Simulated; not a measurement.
A set of 12 reactions (hydrogenolysis), with CCSD(T)/CBS values in kJ/mol:

```
                                                     reaction     ΔE
`[SiH3][NH][AlH][SiH2]Cl` + H₂ → `[AlH2][SiH2]Cl` + `N[SiH3]`   97.7
                            `CC/C=C\Br` + H₂ → `C=CBr` + `CC`  -44.8
         `CO[Si](N)(F)[SiH3]` + H₂ → `CO[SiH](N)[SiH3]` + H–F  140.0
                        `CC(=O)C(C)C` + H₂ → `CCC(C)=O` + CH₄  -68.3
                              `BC(F)CC` + H₂ → `BC(C)F` + CH₄  -69.9
    `[AlH2][O]C[SiH2][SiH3]` + H₂ → `[AlH2][O]C[SiH3]` + SiH₄  -18.6
                                  `NBOCN` + H₂ → `BOCN` + NH₃   79.3
                    `CCCC(C)(C)CC` + H₂ → `CCCC(C)(C)C` + CH₄  -70.0
                        `BSCB[SiH3]` + H₂ → `CB[SiH3]` + `BS`  -67.5
             `F[SiH]([SiH3])Cl` + H₂ → `[SiH3][SiH2]Cl` + H–F  113.1
                           `CCOB(Cl)Cl` + H₂ → `CCOBCl` + HCl   58.1
             `C[SiH2][SiH](C)F` + H₂ → `C[SiH2][SiH2]F` + CH₄  -18.2
```

Calculated with an electronic-structure code (gas phase, PBE0-D4/def2-TZVP geometries, no zero-point term in ΔE). CCSD(T)/CBS is the MP2 limit (def2-TZVPP, def2-QZVPP) plus CCSD(T) − MP2 in def2-TZVPP, frozen cores. This one scheme is used for every species. DFT in def2-TZVPP. B3LYP here is the variant with VWN-RPA as its local correlation; programs differ in this. For Br outer-core shells are correlated without core-valence functions, which leaves a few kJ/mol of doubt a bond. Scalar relativity is left out up to krypton. One conformer a species, not always the lowest.

(1) Give the mean, mean absolute and largest difference (level minus CCSD(T)/CBS, kJ/mol) for: PBE-D4, r2SCAN-D4, PBE0-D4, ωB97X-V, B2PLYP, PBE0, B3LYP, MP2/def2-TZVPP, SCS-MP2/def2-TZVPP, CCSD/def2-TZVPP, HF/def2-QZVPP, SCS-MP2/def2-QZVPP, HF/CBS(def2), CCSD/CBS(def2). (Best estimate.)

The largest T1 diagnostic in the set is 0.015, for `BS` (customary mark 0.02).

CCSD(T)/CBS is a level of theory with its own doubt, and the functionals carry their triple-zeta basis error, so these figures describe this set and don't rank the functionals.

## Answers

(1) The calculation gave: 
| level | mean | mean absolute | largest |
| --- | --- | --- | --- |
| PBE-D4 | 1.5 | 4.0 | 14.7 |
| r2SCAN-D4 | 2.6 | 4.7 | 9.0 |
| PBE0-D4 | -1.4 | 3.6 | 8.4 |
| ωB97X-V | -1.6 | 2.6 | -6.9 |
| B2PLYP | -5.7 | 7.1 | -11.0 |
| PBE0 | -7.0 | 7.4 | -15.6 |
| B3LYP | -11.0 | 11.9 | -19.1 |
| MP2/def2-TZVPP | 3.2 | 3.7 | 8.1 |
| SCS-MP2/def2-TZVPP | -1.9 | 2.6 | -10.8 |
| CCSD/def2-TZVPP | -6.0 | 6.0 | -11.5 |
| HF/def2-QZVPP | -20.5 | 21.9 | -33.7 |
| SCS-MP2/def2-QZVPP | -0.8 | 2.2 | -8.9 |
| HF/CBS(def2) | -20.4 | 22.0 | -33.8 |
| CCSD/CBS(def2) | -4.2 | 4.2 | -7.0 |

Wall-clock times of runs on species here (2 to 26 atoms): PBE0-D4/def2-TZVPP single point (33 runs), 0.05 to 39 s each on 2 to 6 threads, plus one NVIDIA H100 GPU for 5 of the runs; wB97X-V/def2-TZVPP single point (33 runs), 0.15 to 55 s each on 2 to 6 threads, plus one NVIDIA H100 GPU for 5 of the runs; MP2/def2-QZVPP single point (24 runs), 5.5 to 66 s each on 2 to 6 threads, plus one NVIDIA H100 GPU for 6 of the runs; PBE0-D4/def2-TZVP vibrational analysis (24 runs), 0.15 s to 4 min each on 2 to 4 threads. They ran on various AMD EPYC, Arm Neoverse and Intel Xeon processors (where recorded). Some hosts and some GPUs were shared with other jobs. The program was a development build.
